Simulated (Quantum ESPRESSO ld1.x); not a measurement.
Results of a calculation; reference values are marked as such.
Species: Lr2+. Configuration: [Hg] 5f14 6p5 7s1 6d1 (not the ground configuration). Level of theory: Dirac Kohn-Sham, exchange-only B88, spin-unpolarised, spherical densities, point nucleus; open shells are shared between the two j in proportion to 2j + 1 (ld1.x of Quantum ESPRESSO 7.5).

Normalised radial functions P(r) = r R(r) (large component), r in bohr:

```
   r/bohr * 6s1/2, o 6p1/2, + 7s1/2 (the largest magnitude, 1.06, reaches the edge; | marks zero, & curves that meet)
0.0006657                             o+*
0.0009094                             |&*
 0.001242                             |& *
 0.001697                             |& *
 0.002337                             |&  *
 0.003193                             |+o *
 0.004362                             |+o *
  0.00596                             |+ o*
 0.008142                             |+ &
  0.01112                             +*  o
   0.0152                           *+|    o
  0.02076                         * + |    o
  0.02836                       *   + |   o
  0.03906                         * + |o
  0.05336                          o  &
   0.0729                      o      | +   *
  0.09959                       o     |  +    *
   0.1361                             & o
   0.1859                   *     +   |        o
   0.2539                      *   +  |     o
   0.3469                     o       |  +     *
   0.4739               o             |    +         *
   0.6526                          *+ |o
   0.8916    *               +        |                    o
    1.218  *                     +    |                         o
    1.664              *              |      +          o
    2.273                        *    |       o       +
    3.106                            *| o             +
    4.243                             &        +
    5.797                             &  +
    7.919                             &
```

6s1/2: eigenvalue -88.772 eV, 5 radial nodes at r = 0.0123, 0.0523, 0.135, 0.295, 0.625 bohr, <r> = 1.17 bohr, 90 % of the charge inside 1.66 bohr. 6p1/2: eigenvalue -62.301 eV, 4 radial nodes at r = 0.0426, 0.128, 0.294, 0.648 bohr, <r> = 1.29 bohr, 90 % of the charge inside 1.86 bohr. 7s1/2: eigenvalue -18.466 eV, 6 radial nodes at r = 0.0123, 0.0523, 0.135, 0.293, 0.609, 1.39 bohr, <r> = 2.95 bohr, 90 % of the charge inside 4.21 bohr.

Run time: the calculation behind this needed 0.91 s of wall time on one thread (processor not recorded).
